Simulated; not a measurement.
Calculated with an electronic-structure code (gas phase, PBE0-D4/def2-TZVP geometries, no zero-point term in ΔE). CCSD(T)/CBS adds triple-zeta CCSD(T) − MP2 to the extrapolated MP2 energy (def2 sets, frozen cores). This one scheme is used for every species. DFT in def2-TZVPP. B3LYP here is the variant with VWN-RPA as its local correlation; programs differ in this. HSE06 is defined as in plane-wave codes. For Ge outer-core shells are correlated without core-valence functions, which leaves a few kJ/mol of doubt a bond. Scalar relativity is left out up to krypton. One conformer a species, not always the lowest.

Consider the ligand exchange at a Ge–N bond: `C[NH][GeH]([F])[Cl]` + NH₃ → `[NH2][GeH]([F])[Cl]` + CH₃NH₂.

`C[NH][GeH]([F])[Cl]`:

```xyz
10

C    -1.420    0.238    0.194
N    -0.274    0.116   -0.691
Ge    1.298   -0.482   -0.045
F     2.387   -0.439   -1.384
Cl    2.186    0.806    1.432
H    -1.367    1.094    0.877
H    -1.516   -0.666    0.801
H    -2.336    0.324   -0.396
H    -0.175    0.900   -1.320
H     1.218   -1.892    0.532
```

NH₃:

Cartesian coordinates in Å:
```
N 0.178 0.207 -0.070
H -0.787 0.478 -0.213
H 0.337 -0.628 -0.620
H 0.272 -0.057 0.903
```

`[NH2][GeH]([F])[Cl]`:

Cartesian coordinates in Å:
```
N -0.362 -1.131 0.032
Ge 0.060 0.605 -0.213
F 0.031 1.507 1.272
Cl 2.086 0.670 -0.865
H 0.338 -1.675 0.517
H -1.274 -1.306 0.429
H -0.879 1.330 -1.171
```

CH₃NH₂:

```xyz
7

C     0.201    0.006   -0.531
N    -0.060   -0.210    0.881
H    -0.508    0.672   -1.045
H     0.192   -0.954   -1.052
H     1.202    0.427   -0.655
H    -0.980   -0.610    1.017
H    -0.047    0.668    1.385
```

| level | ΔE (kcal/mol) | difference from CCSD(T)/CBS |
| --- | --- | --- |
| LDA (SPW92) | 0.4 | -0.3 |
| revPBE-D4 | 0.8 | 0.1 |
| B3LYP-D4 | 0.6 | -0.1 |
| HSE06-D4 | 0.3 | -0.4 |
| ωB97X-V | 0.0 | -0.7 |
| revPBE | -0.4 | -1.1 |
| BLYP | -0.4 | -1.1 |
| r2SCAN | 0.2 | -0.5 |
| HSE06 | -0.3 | -1.0 |
| BHLYP | -0.7 | -1.4 |
| RPA@PBE/def2-TZVPP | 0.7 | 0.0 |
| HF/def2-SVP | -1.0 | -1.7 |
| CCSD(T)/def2-SVP | 0.4 | -0.3 |
| MP2/def2-TZVPP | 0.9 | 0.2 |
| HF/def2-QZVPP | -1.0 | -1.7 |
| MP2/CBS(def2) | 1.0 | 0.3 |
| CCSD(T)/CBS | 0.7 | 0 |

Largest T1 diagnostic among the species: 0.011.

Leaving LDA and LC-ωPBE aside and taking each functional with its dispersion term where it has one, the values, not all of them listed here, spread over 1.0 kcal/mol, from B2PLYP to BLYP-D4. In def2-TZVPP, CCSD(T) changes the Hartree–Fock value by +1.7 kcal/mol (the triples alone add +0.3 kcal/mol) and MP2 changes it by +2.0 kcal/mol.

CCSD(T)/CBS has its own doubt, a few kJ/mol and more with outer-core shells, so smaller differences from it don't rank the levels.

Wall-clock times of runs on species here (4 to 10 atoms): LC-wPBE/def2-TZVPP single point, 0.75 s on 2 threads; revPBE-D4/def2-TZVPP single point (4 runs), 0.56 to 4.2 s each on 2 threads; PBE0-D4/def2-TZVPP single point (4 runs), 0.46 to 7 s each on 2 threads; HSE06-D4/def2-TZVPP single point, 6 s on 2 threads; wB97X-V/def2-TZVPP single point (4 runs), 1.9 to 14 s each on 2 threads; PBE0-D4/def2-TZVP vibrational analysis (4 runs), 7.5 s to 4.4 min each on 2 threads, plus one NVIDIA H100 GPU for one of the runs. The processor was AMD EPYC 7R13 (where recorded). Some hosts and some GPUs were shared with other jobs. The program was a development build.
